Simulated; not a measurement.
Results of a calculation; reference values are marked as such.
Question: Species: the radon ion Rn2+. Configuration: [Hg] 6p4 (the NIST ground configuration). Code: a radial shooting solver on a logarithmic mesh with Libxc functionals. Model: Dirac Kohn-Sham, PBE, spin-unpolarised, spherical densities, finite nucleus; open shells are shared between the two j in proportion to 2j + 1; Fermi nuclear charge, rms radius 5.6915 fm. Some entries of the table are withheld. Estimate them.

orbital,occ.,eigenvalue (eV),<r> (bohr),<1/r> (bohr^-1)
1s1/2,2,-98375.34,0.01505,109.2
2s1/2,2,-17914.18,0.06253,27.24
2p1/2,2,-17246.18,0.05103,27.20
2p3/2,4,-14495.73,0.06045,21.08
3s1/2,2,-4407.819,0.1626,9.968
3p1/2,2,-4102.519,0.1532,9.882
3p3/2,4,-3480.456,0.1703,8.274
3d3/2,4,-2981.296,0.1475,8.175
3d5/2,6,-2851.043,0.1526,7.830
4s1/2,2,-1065.760,0.3565,4.253
4p1/2,2,-930.7631,0.3563,4.145
4p3/2,4,-774.4068,0.3915,3.590
4d3/2,4,-555.0759,(1),3.400
4d5/2,6,-525.9407,(2),3.279
4f5/2,6,-239.6721,0.4043,2.975
4f7/2,8,-232.6304,0.4101,2.929
5s1/2,2,-220.4962,0.7697,1.821
5p1/2,2,-171.5268,(3),1.705
5p3/2,4,-138.8376,(4),1.502
5d3/2,4,-68.4531,1.054,1.252
5d5/2,6,-64.0106,1.088,1.207
6s1/2,2,-40.3326,1.810,0.7211
6p1/2,1.33333,-28.1511,2.076,0.6212
6p3/2,2.66667,-23.7656,2.318,0.5483

Answer: 
(1) 4d3/2 <r> (bohr): 0.3924
(2) 4d5/2 <r> (bohr): 0.4033
(3) 5p1/2 <r> (bohr): 0.8113
(4) 5p3/2 <r> (bohr): 0.8951

The calculation behind this took 0.17 s on one thread (processor not recorded).
